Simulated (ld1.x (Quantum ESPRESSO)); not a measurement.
**Logarithmic derivatives: Cr, TM**

chromium, norm-conserving Troullier–Martins (Kleinman–Bylander form), made with ld1.x (Quantum ESPRESSO) 7.5 (PBE, scalar-relativistic). Core [Ar], reference 3d5 4s1 4p0. Waves: 4s (bound): rc 1.20 bohr; 4p (bound, empty): rc 4.20 bohr; 3d (bound): rc 1.95 bohr. Local part: all-electron potential smoothed inside 2.80 bohr (lloc = -2). Core correction: none.

The phase is arctan(r·u′/u) with u = r·R(r), unwrapped; energies in Ry, scanned from -2 to 5 Ry. A pole is an energy at which the radial function vanishes at the test radius. The pseudo phase is shifted by a multiple of π to meet the all-electron one at the reference energy, and phase errors are pseudo minus all-electron; the curves can meet again beyond the range given. Levels narrower than the energy grid can be missing from the lists of poles.

| channel | radius (bohr) | reference energy (Ry) | poles, all-electron | poles, pseudo | unbroken range about the reference energy with phases within 0.05 rad | phase error 1 Ry above the reference energy (rad) |
| --- | --- | --- | --- | --- | --- | --- |
| s | 4.55 | -0.29 | -0.07, 2.14 | -0.07, 2.08, 4.38 | below 0.9 | -0.013 |
| p | 4.55 | -0.07 | 0.38, 2.67 | 0.37, 2.23, 4.85 | below 0.9 | -0.048 |
| d | 4.55 | -0.21 | -0.19, 1.21, 3.63 | -0.19, 1.32, 4.18 | below 0.3 | +0.048 |

A Bessel basis up to 400 Ry misses an occupied level by 0.25 Ry, so cutoffs and ghosts were not judged.

Phases in the d channel:

| E (Ry) | all-electron | pseudo |
| --- | --- | --- |
| -2.00 | 1.418 | 1.418 |
| -1.76 | 1.408 | 1.408 |
| -1.52 | 1.397 | 1.397 |
| -1.28 | 1.382 | 1.382 |
| -1.04 | 1.362 | 1.362 |
| -0.80 | 1.335 | 1.335 |
| -0.56 | 1.290 | 1.290 |
| -0.32 | 1.156 | 1.158 |
| -0.08 | -1.874 | -1.871 |
| 0.16 | -2.125 | -2.110 |
| 0.40 | -2.955 | -2.839 |
| 0.64 | -4.227 | -4.145 |
| 0.88 | -4.552 | -4.513 |
| 1.12 | -4.678 | -4.647 |
| 1.36 | -4.759 | -4.725 |
| 1.60 | -4.835 | -4.787 |
| 1.84 | -4.944 | -4.854 |
| 2.08 | -5.213 | -4.955 |
| 2.32 | -6.575 | -5.189 |
| 2.56 | -7.490 | -6.248 |
| 2.80 | -7.678 | -7.382 |
| 3.04 | -7.758 | -7.627 |
| 3.28 | -7.806 | -7.721 |
| 3.52 | -7.841 | -7.774 |
| 3.76 | -7.870 | -7.809 |
| 4.00 | -7.899 | -7.837 |
| 4.24 | -7.932 | -7.860 |
| 4.48 | -7.976 | -7.882 |
| 4.72 | -8.050 | -7.905 |
| 4.96 | -8.227 | -7.931 |

The calculation behind this took 1.8 s (wall time) on one thread (processor not recorded).
